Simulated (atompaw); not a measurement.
# Cutoff test, tantalum (Ta), PAW (atompaw)

* Element: Ta (Z = 73)
* Generator: atompaw 4.2.0.5
* Type: PAW
* Functional: PBE
* Relativity: scalar-relativistic
* Frozen core: [Kr] 4d10 4f14
* Valence charge: 13
* Reference configuration: 5s2 5p6 5d3 6s1.5 6p0 (charge +0.5)
* Partial waves: 5s (bound); 6s (bound); 5p (bound); 6p (bound, empty); 5d (bound); 5d channel at 0.8 Ry
* Local potential: bessel scheme, radius 2.00 bohr
* Core correction: smooth core density matched at 2.05 bohr
* Augmentation charge: sinc compensation charge, radius 2.20 bohr; PAW radius 2.35 bohr; waves and projectors: bloechl

The pseudo-atom Hamiltonian at the reference potential is diagonalised in spherical Bessel functions j_l(qr) that vanish at 20 bohr, with q² up to the cutoff. All-electron valence levels (Ry): 5s -5.6186, 6s -0.6204, 5p -3.1498, 6p -0.2861, 5d -0.5077.

Problem. How do the lowest levels (Ry) of each channel move with the cutoff, and are there ghosts?

Solution.

| cutoff (Ry) | s #1 | s #2 | s #3 | p #1 | p #2 | p #3 | d #1 | d #2 | f #1 | f #2 | Σ f·Δε (mRy) |
| --- | --- | --- | --- | --- | --- | --- | --- | --- | --- | --- | --- |
| 8 | -5.3417 | -0.5796 | -0.1030 | -2.7584 | -0.2369 | -0.0324 | -0.3645 | -0.0316 | 0.0273 | 0.1268 | 3392.4 |
| 12 | -5.5517 | -0.6132 | -0.1084 | -3.0209 | -0.2643 | -0.0386 | -0.4604 | -0.0379 | 0.0273 | 0.1267 | 1059.9 |
| 18 | -5.6115 | -0.6201 | -0.1095 | -3.1281 | -0.2816 | -0.0423 | -0.5010 | -0.0404 | 0.0273 | 0.1267 | 164.7 |
| 25 | -5.6177 | -0.6204 | -0.1095 | -3.1475 | -0.2857 | -0.0431 | -0.5067 | -0.0408 | 0.0273 | 0.1267 | 18.6 |
| 35 | -5.6186 | -0.6204 | -0.1095 | -3.1497 | -0.2861 | -0.0432 | -0.5076 | -0.0409 | 0.0273 | 0.1267 | 0.9 |
| 45 | -5.6186 | -0.6204 | -0.1095 | -3.1498 | -0.2861 | -0.0432 | -0.5077 | -0.0409 | 0.0273 | 0.1267 | 0.0 |
| 400 | -5.6186 | -0.6204 | -0.1095 | -3.1498 | -0.2861 | -0.0432 | -0.5077 | -0.0409 | 0.0273 | 0.1267 | 0.0 |

Result: no extra level below or beside the all-electron valence levels (s, p, d, f tested); 10 mRy is reached at 30 Ry and 1 mRy at 35 Ry.

Run time: the atompaw run behind this took 25 s of wall time on one thread (processor not recorded).
